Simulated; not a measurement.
Reactions of B$_{2}$H$_{6}$Si$_{2}$ (`[SiH3]B1B[SiH2]1`).

Calculated with an electronic-structure code (gas phase, PBE0-D4/def2-TZVP geometries, no zero-point term in ΔE). CCSD(T)/CBS adds triple-zeta CCSD(T) − MP2 to the extrapolated MP2 energy (def2 sets, frozen cores). This one scheme is used for every species. Functionals use def2-TZVPP. B3LYP here is the variant with VWN-RPA as its local correlation; programs differ in this. Elements past krypton have def2 core potentials. For Ge, Sn outer-core shells are correlated without core-valence functions, which leaves a few kJ/mol of doubt a bond. Scalar relativity is left out up to krypton. One conformer a species, not always the lowest.

```
                                                                            reaction  B3LYP-D4 (kcal/mol)  MP2/CBS(def2) (kcal/mol)  CCSD(T)/CBS(def2) (kcal/mol)
               `[SiH3]B1B[SiH2]1` + `C[SiH](N)S` → `C[SiH](S)N[SiH3]` + `B1B[SiH2]1`                 -9.1                      -9.0                          -8.7
        `[SiH3]B1B[SiH2]1` + `[OH][SnH2][Cl]` → `[SiH3][O][SnH2][Cl]` + `B1B[SiH2]1`                -19.8                     -20.0                         -19.8
           `[SiH3]B1B[SiH2]1` + `S[CH2][GeH3]` → `[SiH3]S[CH2][GeH3]` + `B1B[SiH2]1`                 -8.3                      -9.3                          -8.3
`[SiH3]B1B[SiH2]1` + `[CH3][Al]([F])[SH]` → `[CH3][Al]([F])[S][SiH3]` + `B1B[SiH2]1`                 -9.3                     -10.5                          -9.5
           `[SiH3]B1B[SiH2]1` + `O[SiH](Cl)Cl` → `[SiH3]O[SiH](Cl)Cl` + `B1B[SiH2]1`                -20.5                     -20.0                         -19.8
                     `[SiH3]B1B[SiH2]1` + `NC(=O)S` → `O=C(S)N[SiH3]` + `B1B[SiH2]1`                 -7.6                      -8.2                          -8.0
```

Largest T1 diagnostic: 0.015, for `NC(=O)S`.

Wall times of runs on species here (6 to 14 atoms): PBE0-D4/def2-TZVPP single point (14 runs), 1.6 to 8.5 s each on 2 to 4 threads, plus one NVIDIA H100 GPU for one of the runs; PBE0-D4/def2-TZVP vibrational analysis (9 runs), 36 s to 4.7 min each on 2 to 4 threads. They ran on various AMD EPYC, Arm Neoverse and Intel Xeon processors (where recorded). Some hosts and some GPUs were shared with other jobs. The program was a development build.
